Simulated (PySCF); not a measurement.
## How methods differ on the ionisation energy of Pu(72+)

Pu(72+) [Ar] 3d4 [3d3/2^4, M_J = 0] → Pu(73+) [Ar] 3d3 [3d3/2^3, M_J = 3/2], as a difference of total energies. Calculation: PySCF 2.14, in an even-tempered Gaussian basis (15 s from 27 bohr⁻², ratio 2.8; 13 p from 35 bohr⁻², ratio 2.8; 8 d from 35 bohr⁻², ratio 2.8; 3 f from 110 bohr⁻², ratio 3); the two-component X2C-1e Hamiltonian. Correlated levels: [Ne] frozen; the 72 highest virtual spinors dropped. "Screened" scales the spin-orbit matrix elements by Boettger's factors to mimic the two-electron term; Breit and QED terms are absent.

```tsv
method	ionisation energy (eV)
GHF (spin-free)	9017.2
GMP2 (spin-free)	9017.3
GHF (screened spin-orbit)	9138.2
GMP2 (screened spin-orbit)	9139.1
```

Breit and QED terms and the two-electron picture change are absent.

The spin-free rows relax to the high-spin LS determinant and lack the spin-orbit shift.

The labels give the starting determinants; with spin-orbit coupling the two ends relaxed to ⟨J²⟩ = 0.00, ⟨L²⟩ = 2.58, ⟨S²⟩ = 2.58 and ⟨J²⟩ = 3.75, ⟨L²⟩ = 7.53, ⟨S²⟩ = 2.15.

For comparison: 9130 ± 70 eV (theoretical estimate listed by NIST; NIST Atomic Spectra Database, ionization energies).
